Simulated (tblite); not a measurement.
C7H9F2P.
Atom-mapped SMILES: `[CH3:1][c:2]1[c:3]([F:4])[c:5]([CH3:6])[p:7]([CH3:8])[c:9]1[F:10]` (hydrogens: H11, H12, H13 on C1; H14, H15, H16 on C6; H17, H18, H19 on C8)

Level: GFN2-xTB in tblite, geometry and Hessian alike; calculated harmonic values, unscaled, isolated species. The method is semi-empirical: single wavenumbers can be off by several per cent or more.

Harmonic wavenumbers (cm⁻¹): 73.1, 83.7, 93.5, 117.1, 147.5, 161.7, 180.2, 218.7, 231.2, 269.5, 310.1, 362.4, 412.8, 439.7, 476.1, 479.5, 574.4, 581.5, 722.7, 735.7, 858.5, 873.9, 884.6, 1013.7, 1024.0, 1032.1, 1045.1, 1091.9, 1153.0, 1204.6, 1296.8, 1340.8, 1398.6, 1398.6, 1427.0, 1435.9, 1460.5, 1465.2, 1467.6, 1472.5, 1603.4, 1654.7, 2995.7, 3003.5, 3004.9, 3011.0, 3014.7, 3017.5, 3019.2, 3036.1, 3052.0.

A = 1272, B = 1237, C = 687.8 MHz; mass 162.041 u (most abundant isotopes); point group C1, symmetry number 1.

**Question.** What is the zero-point energy?

**Answer.** ½Σν̃ = 30714 cm⁻¹ = 367.43 kJ/mol.

**Question.** Give the ideal-gas entropy at 400 K and 1 bar in the rigid-rotor, harmonic-oscillator model (classical rotation).

**Answer.** Translation 178.42, rotation 129.50, vibration 200.08: S = 508.0 J/(mol K).

**Question.** And Cp and H(400 K) − H(0)?

**Answer.** Cp = 222.65 J/(mol K), of which vibrations give 189.39 (their classical limit is 51 R = 424.0); H(400 K) − H(0) = 54.75 kJ/mol without the zero-point energy, 41.45 from vibrations.

**Question.** Blend soft modes into free rotors: weight 1/[1 + (100 cm⁻¹/ν̃)⁴] for the oscillator and the rest for a rotor with moment μB/(μ + B), μ = h/(8π²ν), B = 10⁻⁴⁴ kg m². What vibrational entropy results?

**Answer.** 189.22 J/(mol K) in place of 200.08, which changes −T·S at 400 K by +4.34 kJ/mol.

**Question.** How do the functions run with temperature in this model?

**Answer.** 
| T (K) | S (J/(mol K)) | Cp (J/(mol K)) | H − H(0) (kJ/mol) | G − H(0) (kJ/mol) | ln q(vib) |
| --- | --- | --- | --- | --- | --- |
| 100 | 302.5 | 93.9 | 5.95 | -24.29 | 1.73 |
| 200 | 383.6 | 143.2 | 17.94 | -58.78 | 5.08 |
| 300 | 449.6 | 184.6 | 34.36 | -100.52 | 8.42 |
| 500 | 561.3 | 255.4 | 78.71 | -201.95 | 14.65 |
| 800 | 697.8 | 324.3 | 166.60 | -391.60 | 23.07 |
| 1000 | 773.5 | 354.0 | 234.59 | -538.89 | 28.11 |

q(vib) and H(0) count from the zero-point level.

**Question.** Which modes carry the vibrational entropy at 400 K?

**Answer.** 73.1 cm⁻¹: 19.45; 83.7 cm⁻¹: 18.33; 93.5 cm⁻¹: 17.41; 117.1 cm⁻¹: 15.56; 147.5 cm⁻¹: 13.68; 161.7 cm⁻¹: 12.94 J/(mol K); the other 45 give 102.71 together.

**Question.** What must be added to the electronic energy to get the Gibbs energy at 400 K and 1 bar?

**Answer.** ZPE + [H(400 K) − H(0)] − T·S = 367.43 + 54.75 − 203.20 = 218.98 kJ/mol.

Hindered rotation and anharmonicity are outside this model. The structure is chiral; the term R ln 2 for an equal mix with its mirror image is left out.
